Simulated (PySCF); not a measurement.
**Ionisation energy of Cf(96+) by level of theory**

Cf(96+) 1s2 (1S) → Cf(97+) 1s1 (2S), as a difference of total energies. All numbers are calculated (PySCF 2.14, the spin-free X2C one-electron Hamiltonian (Gaussian nucleus), in an even-tempered Gaussian basis (16 s from 380 bohr⁻², ratio 2.2; 7 p from 570 bohr⁻², ratio 2.4; 4 d from 1700 bohr⁻², ratio 2.4; 3 f from 2600 bohr⁻², ratio 2.4; 3 g from 3900 bohr⁻², ratio 2.4)). Correlated levels: nothing frozen; virtual orbitals above 40 to 60 times the deepest correlated orbital energy dropped. The calculations carry no spin-orbit coupling.

| method | ionisation energy (eV) |
| --- | --- |
| UHF | 151092.3 |
| LDA | 150963.7 |
| PBE | 151136.6 |
| PBE0 | 151125.7 |
| r2SCAN | 151127.6 |
| PBEsol | 151073.1 |
| M06-2X | 151153.3 |
| MP2 (all electrons) | 151095.3 |
| SCS-MP2 (all electrons) | 151095.9 |

Task: How much does correlation contribute at MP2 (all electrons)?

Result: 151095.3 − (151092.3) = 3.0 eV, measured against UHF.

For this ion Breit and QED terms and the two-electron picture change, all absent here, outweigh the differences among the correlated methods.

For comparison: 150593 ± 5 eV (theoretical estimate listed by NIST; NIST Atomic Spectra Database, ionization energies).
